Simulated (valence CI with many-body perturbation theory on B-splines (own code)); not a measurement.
Isoelectronic trend, 33 electrons, Rg78+ to Og85+

Method: configuration interaction combined with many-body perturbation theory (CI+MBPT): five valence electrons over a frozen Dirac-Fock core [Ar] 3d10, radial functions for each j: 9 s, 9 p, 8 d, 6 f, 3 g, 1 h, with the one-electron correlation potential Σ1, the two-electron term Σ2, the three-electron term Σ3, Breit, model QED; selected CI, second order for the rest (own B-spline code, finite nucleus). Basis and details of the method differ along the sequence, and some ions are missing.

Excitation energies in eV above the lowest level of each ion. Labels name the leading LS component, so a column can jump where levels mix; a blank means that no level of the computed list carries the label, and where several do, the lowest of them is shown. The ionisation energies from NIST are mostly theoretical or semi-empirical. By estimate, excited configurations hold to about 0.1 % in light ions and 0.5 % in heavy ones, terms of the ground configuration to 0.5 to 2 %, and small fine-structure intervals to 10 cm⁻¹ or more; near the neutral end and where shells cross, configurations can be misplaced by 0.1 to 0.6 eV.

```json
{"Ion": "Rg78+", "Lowest level": "4s2 4p3 2P°_3/2", "IE (eV)": "6436.9", "IE, NIST (eV)": "", "4s2 4p2 4d 2D_3/2": "294.8", "4s2 4p2 4d 2D_5/2": "471.2", "4s2 4p2 4f 2F°_5/2": "785.0", "4s2 4p2 4f 2F°_7/2": "841.9", "4s2 4p3 2D°_5/2": "897.5", "4s2 4p3 2P°_1/2": "909.7", "4s 4p4 2P_3/2": "1128"}
{"Ion": "Cn79+", "Lowest level": "4s2 4p3 2P°_3/2", "IE (eV)": "6594.1", "IE, NIST (eV)": "", "4s2 4p2 4d 2D_3/2": "298.9", "4s2 4p2 4d 2D_5/2": "482.9", "4s2 4p2 4f 2F°_5/2": "800.5", "4s2 4p2 4f 2F°_7/2": "859.9", "4s2 4p3 2D°_5/2": "947.2", "4s2 4p3 2P°_1/2": "959.6", "4s 4p4 2P_3/2": "1180"}
{"Ion": "Fl81+", "Lowest level": "4s2 4p3 2P°_3/2", "IE (eV)": "6914.6", "IE, NIST (eV)": "", "4s2 4p2 4d 2D_3/2": "307.1", "4s2 4p2 4d 2D_5/2": "507.0", "4s2 4p2 4f 2F°_5/2": "832.3", "4s2 4p2 4f 2F°_7/2": "897.0", "4s2 4p3 2D°_5/2": "1055", "4s2 4p3 2P°_1/2": "1068", "4s 4p4 2P_3/2": "1294"}
{"Ion": "Mc82+", "Lowest level": "4s2 4p3 2P°_3/2", "IE (eV)": "7077.9", "IE, NIST (eV)": "", "4s2 4p2 4d 2D_3/2": "311.2", "4s2 4p2 4d 2D_5/2": "519.4", "4s2 4p2 4f 2F°_5/2": "848.6", "4s2 4p2 4f 2F°_7/2": "916.1", "4s2 4p3 2D°_5/2": "1113", "4s2 4p3 2P°_1/2": "1126", "4s 4p4 2P_3/2": "1355"}
{"Ion": "Lv83+", "Lowest level": "4s2 4p3 2P°_3/2", "IE (eV)": "7243.3", "IE, NIST (eV)": "", "4s2 4p2 4d 2D_3/2": "315.4", "4s2 4p2 4d 2D_5/2": "532.2", "4s2 4p2 4f 2F°_5/2": "865.1", "4s2 4p2 4f 2F°_7/2": "935.6", "4s2 4p3 2D°_5/2": "1175", "4s2 4p3 2P°_1/2": "1188", "4s 4p4 2P_3/2": "1418"}
{"Ion": "Ts84+", "Lowest level": "4s2 4p3 2P°_3/2", "IE (eV)": "7410.7", "IE, NIST (eV)": "", "4s2 4p2 4d 2D_3/2": "319.5", "4s2 4p2 4d 2D_5/2": "545.2", "4s2 4p2 4f 2F°_5/2": "882.0", "4s2 4p2 4f 2F°_7/2": "955.4", "4s2 4p3 2D°_5/2": "1240", "4s2 4p3 2P°_1/2": "1253", "4s 4p4 2P_3/2": "1485"}
{"Ion": "Og85+", "Lowest level": "4s2 4p3 2P°_3/2", "IE (eV)": "7580.2", "IE, NIST (eV)": "", "4s2 4p2 4d 2D_3/2": "323.7", "4s2 4p2 4d 2D_5/2": "558.5", "4s2 4p2 4f 2F°_5/2": "899.1", "4s2 4p2 4f 2F°_7/2": "975.7", "4s2 4p3 2D°_5/2": "1308", "4s2 4p3 2P°_1/2": "1322", "4s 4p4 2P_3/2": "1555"}
```

Does the computed ground configuration or its J change in this range?

No, it stays 4s2 4p3 with J = 3/2; its leading component is 49 % 2P° at the start and 50 % 2P° at the end, where the leading jj configuration holds 100 %.

Shares of the ionisation energy in eV, for some of the ions:

```
  Ion    Σ1     Σ2      Σ3  Breit    QED
Rg78+  1.79  0.873  -0.485  -6.68  -1.60
Fl81+  1.81  0.954  -0.506  -7.30  -1.89
Lv83+  1.82   1.01  -0.521  -7.73  -2.11
Og85+  1.83   1.08  -0.537  -8.16  -2.35
```

Run times: 7 timed runs behind this needed 3.7 to 6.9 min of wall time each (median 4.2 min), on one thread of various AMD EPYC, Arm Neoverse and Intel Xeon processors. The hosts were shared with other jobs.
